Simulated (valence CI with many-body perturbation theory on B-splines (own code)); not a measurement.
**Lv LXXXIV: electric-dipole lines**

Method: relativistic CI+MBPT: five valence electrons over a frozen Dirac-Fock core [Ar] 3d10, radial functions for each j: 9 s, 9 p, 8 d, 6 f, 3 g, 1 h, with the one-electron correlation potential Σ1, the two-electron term Σ2, the three-electron term Σ3, Breit, model QED; selected CI, second order for the rest (own B-spline code, finite nucleus).

No measured spectrum was set against this ion. As an estimate, large intervals hold to a few tenths of a per cent, small ones and those within an open d or f shell to about a per cent. Among the levels kept, up to 620 cm⁻¹ of a level comes from second order outside the variational space, and about a tenth of that is noise between levels of different J, which matters for small intervals. The start configuration was taken from a lighter ion of the sequence.

Lines 101 to 150 of 226 in falling wavelength, among levels below 16848 × 10³ cm⁻¹, chosen from the strongest by gf and those to the six lowest levels. Wavelengths and rates use the calculated energies. Electric multipoles are in the length gauge, E1 and E2 with the static RPA response of the core. Weak lines are less certain than strong ones. Lines between different terms over intervals too small for the method are left out, as are lines whose strength nearly cancels. Where a level lies close to another of its J and parity, the split of strength between their lines is uncertain. The highest levels of a list are the least certain.

Levels are named by their leading jj configuration (3d3/2^4 stands for four electrons in 3d with j = 3/2), which in mixed levels can hold well under half, so a name can repeat and another be missing. Letters in brackets count levels of one name in rising energy.

| λ vac (nm) | Upper | Lower | A (s⁻¹) | S (a.u.) |
| --- | --- | --- | --- | --- |
| 2.313 | (4s^2 4p1/2 4p3/2 4d5/2) J=1/2 | (4s^2 4p1/2 4p3/2^2) J=1/2 | 3.19e+12 | 3.89e-02 |
| 2.310 | (4s^2 4p1/2 4d3/2 4d5/2) J=3/2 [a] | (4s^2 4p1/2 4p3/2 4d3/2) J=5/2 [a] | 3.18e+11 | 7.73e-03 |
| 2.307 | (4s 4p1/2^2 4p3/2 4d5/2) J=7/2 [a] | (4s 4p1/2^2 4p3/2^2) J=5/2 | 2.51e+12 | 1.22e-01 |
| 2.306 | (4s^2 4p1/2 4d3/2 4d5/2) J=1/2 | (4s^2 4p1/2 4p3/2 4d3/2) J=1/2 [a] | 2.46e+12 | 2.98e-02 |
| 2.305 | (4s^2 4p1/2 4d3/2 4d5/2) J=1/2 | (4s^2 4p1/2 4p3/2 4d3/2) J=3/2 [a] | 6.64e+11 | 8.03e-03 |
| 2.303 | (4s 4p1/2^2 4p3/2 4d5/2) J=5/2 [b] | (4s 4p1/2^2 4p3/2^2) J=3/2 | 4.38e+12 | 1.59e-01 |
| 2.302 | (4s^2 4p1/2 4p3/2 4d5/2) J=5/2 [b] | (4s^2 4p1/2 4p3/2^2) J=5/2 | 7.84e+11 | 2.83e-02 |
| 2.293 | (4s 4p1/2^2 4p3/2 4d5/2) J=3/2 [a] | (4s 4p1/2^2 4p3/2^2) J=5/2 | 3.82e+11 | 9.09e-03 |
| 2.285 | (4s^2 4p1/2 4p3/2 4d3/2) J=5/2 [a] | (4s^2 4p1/2^2 4f7/2) J=7/2 | 9.89e+06 | 3.50e-07 |
| 2.285 | (4s^2 4p1/2 4p3/2 4d5/2) J=7/2 [b] | (4s^2 4p1/2 4p3/2^2) J=5/2 | 4.65e+12 | 2.19e-01 |
| 2.270 | (4s^2 4p1/2 4p3/2 4f5/2) J=7/2 [b] | (4s^2 4p1/2 4p3/2 4d3/2) J=7/2 | 1.39e+11 | 6.42e-03 |
| 2.265 | (4s^2 4p1/2 4p3/2 4d5/2) J=5/2 [b] | (4s^2 4p1/2 4p3/2^2) J=3/2 | 4.58e+12 | 1.58e-01 |
| 2.264 | (4s^2 4p1/2 4p3/2 4d5/2) J=3/2 [b] | (4s^2 4p1/2 4p3/2^2) J=5/2 | 3.28e+11 | 7.51e-03 |
| 2.260 | (4s 4p1/2^2 4p3/2 4d5/2) J=7/2 [b] | (4s 4p1/2^2 4p3/2^2) J=5/2 | 1.92e+12 | 8.73e-02 |
| 2.255 | (4s^2 4p1/2^2 4f5/2) J=5/2 | (4s^2 4p1/2^2 4d3/2) J=3/2 | 2.01e+12 | 6.83e-02 |
| 2.252 | (4s^2 4p1/2 4d3/2 4d5/2) J=7/2 [b] | (4s^2 4p1/2 4p3/2 4d3/2) J=5/2 [b] | 4.72e+12 | 2.13e-01 |
| 2.249 | (4s^2 4p1/2 4p3/2 4f5/2) J=5/2 [a] | (4s^2 4p1/2 4p3/2 4d3/2) J=3/2 [a] | 2.74e+12 | 9.23e-02 |
| 2.243 | (4s^2 4p1/2 4p3/2 4d3/2) J=7/2 | (4s^2 4p1/2^2 4f7/2) J=7/2 | 9.04e+07 | 4.03e-06 |
| 2.241 | (4s 4p1/2^2 4p3/2^2) J=3/2 | (4s^2 4p1/2^2 4f5/2) J=5/2 | 4.78e+07 | 1.06e-06 |
| 2.241 | (4s^2 4p1/2 4p3/2 4f5/2) J=7/2 [a] | (4s^2 4p1/2 4p3/2 4d3/2) J=5/2 [a] | 3.26e+12 | 1.45e-01 |
| 2.241 | (4s^2 4p1/2 4p3/2 4f5/2) J=3/2 [a] | (4s^2 4p1/2 4p3/2 4d3/2) J=1/2 [a] | 1.91e+12 | 4.25e-02 |
| 2.240 | (4s^2 4p1/2 4p3/2 4f5/2) J=3/2 [a] | (4s^2 4p1/2 4p3/2 4d3/2) J=3/2 [a] | 1.82e+11 | 4.03e-03 |
| 2.229 | (4s^2 4p1/2 4p3/2 4f5/2) J=7/2 [b] | (4s^2 4p1/2 4p3/2 4d3/2) J=5/2 [a] | 8.82e+10 | 3.86e-03 |
| 2.228 | (4s^2 4p1/2 4p3/2 4d5/2) J=3/2 [b] | (4s^2 4p1/2 4p3/2^2) J=3/2 | 2.09e+09 | 4.56e-05 |
| 2.222 | (4s^2 4p1/2 4p3/2 4d5/2) J=1/2 | (4s^2 4p1/2 4p3/2^2) J=3/2 | 3.07e+11 | 3.32e-03 |
| 2.219 | (4s^2 4p1/2 4p3/2 4f5/2) J=5/2 [b] | (4s^2 4p1/2 4p3/2 4d3/2) J=5/2 [a] | 3.83e+11 | 1.24e-02 |
| 2.203 | (4s^2 4p1/2 4p3/2 4f5/2) J=9/2 | (4s^2 4p1/2 4p3/2 4d3/2) J=7/2 | 4.75e+12 | 2.51e-01 |
| 2.182 | (4s 4p1/2^2 4p3/2 4d5/2) J=5/2 [b] | (4s 4p1/2^2 4p3/2^2) J=5/2 | 1.59e+11 | 4.89e-03 |
| 2.181 | (4s^2 4p1/2 4p3/2 4f5/2) J=3/2 [b] | (4s^2 4p1/2 4p3/2 4d3/2) J=3/2 [a] | 2.80e+11 | 5.72e-03 |
| 2.148 | (4s^2 4p1/2 4d3/2 4d5/2) J=5/2 [b] | (4s^2 4p1/2 4p3/2 4d3/2) J=5/2 [a] | 1.02e+11 | 2.99e-03 |
| 2.142 | (4s^2 4p1/2 4d3/2 4d5/2) J=7/2 [b] | (4s^2 4p1/2 4p3/2 4d3/2) J=7/2 | 2.05e+11 | 7.97e-03 |
| 2.134 | (4s^2 4p1/2 4p3/2 4d3/2) J=5/2 [b] | (4s^2 4p1/2^2 4f7/2) J=7/2 | 2.27e+07 | 6.54e-07 |
| 2.106 | (4s^2 4p1/2 4d3/2 4d5/2) J=7/2 [b] | (4s^2 4p1/2 4p3/2 4d3/2) J=5/2 [a] | 1.90e+11 | 7.00e-03 |
| 2.022 | (4s^2 4p1/2 4p3/2 4d3/2) J=5/2 [a] | (4s^2 4p1/2^2 4f5/2) J=5/2 | 1.87e+06 | 4.58e-08 |
| 2.015 | (4s^2 4p1/2 4p3/2 4d3/2) J=3/2 [a] | (4s^2 4p1/2^2 4f5/2) J=5/2 | 3.41e+08 | 5.51e-06 |
| 1.990 | (4s^2 4p1/2 4p3/2 4d3/2) J=7/2 | (4s^2 4p1/2^2 4f5/2) J=5/2 | 2.32e+09 | 7.23e-05 |
| 1.957 | (4s^2 4p1/2 4p3/2^2) J=3/2 | (4s^2 4p1/2^2 4d5/2) J=5/2 | 6.83e+06 | 1.01e-07 |
| 1.930 | (4s^2 4p1/2 4p3/2^2) J=5/2 | (4s^2 4p1/2^2 4d5/2) J=5/2 | 1.08e+09 | 2.29e-05 |
| 1.903 | (4s^2 4p1/2 4p3/2 4d3/2) J=5/2 [b] | (4s^2 4p1/2^2 4f5/2) J=5/2 | 1.39e+08 | 2.83e-06 |
| 1.891 | (4s^2 4p1/2 4p3/2 4d3/2) J=3/2 [b] | (4s^2 4p1/2^2 4f5/2) J=5/2 | 5.94e+08 | 7.94e-06 |
| 1.665 | (4s^2 4p1/2 4p3/2 4d5/2) J=7/2 [a] | (4s^2 4p1/2^2 4f7/2) J=7/2 | 1.94e+06 | 3.54e-08 |
| 1.642 | (4s^2 4p1/2 4p3/2 4d5/2) J=9/2 | (4s^2 4p1/2^2 4f7/2) J=7/2 | 1.86e+09 | 4.06e-05 |
| 1.627 | (4s^2 4p1/2 4p3/2 4d5/2) J=5/2 [a] | (4s^2 4p1/2^2 4f7/2) J=7/2 | 5.82e+07 | 7.42e-07 |
| 1.594 | (4s^2 4p1/2 4p3/2 4d5/2) J=5/2 [b] | (4s^2 4p1/2^2 4f7/2) J=7/2 | 6.11e+07 | 7.33e-07 |
| 1.586 | (4s^2 4p1/2 4p3/2 4d5/2) J=7/2 [b] | (4s^2 4p1/2^2 4f7/2) J=7/2 | 9.64e+08 | 1.52e-05 |
| 1.521 | (4s^2 4p1/2 4p3/2 4d5/2) J=7/2 [a] | (4s^2 4p1/2^2 4f5/2) J=5/2 | 6.48e+07 | 9.01e-07 |
| 1.496 | (4s^2 4p1/2 4p3/2 4d5/2) J=3/2 [a] | (4s^2 4p1/2^2 4f5/2) J=5/2 | 6.96e+08 | 4.60e-06 |
| 1.489 | (4s^2 4p1/2 4p3/2 4d5/2) J=5/2 [a] | (4s^2 4p1/2^2 4f5/2) J=5/2 | 6.39e+09 | 6.25e-05 |
| 1.462 | (4s^2 4p1/2 4p3/2 4d5/2) J=5/2 [b] | (4s^2 4p1/2^2 4f5/2) J=5/2 | 3.21e+09 | 2.97e-05 |
| 1.458 | (4s^2 4p1/2 4p3/2^2) J=3/2 | (4s^2 4p1/2^2 4d3/2) J=3/2 | 1.28e+06 | 7.84e-09 |

Run time: the calculation behind this took 3.7 min (wall time) on one thread of Intel Xeon 6975P-C (Granite Rapids). The host was shared with other jobs.
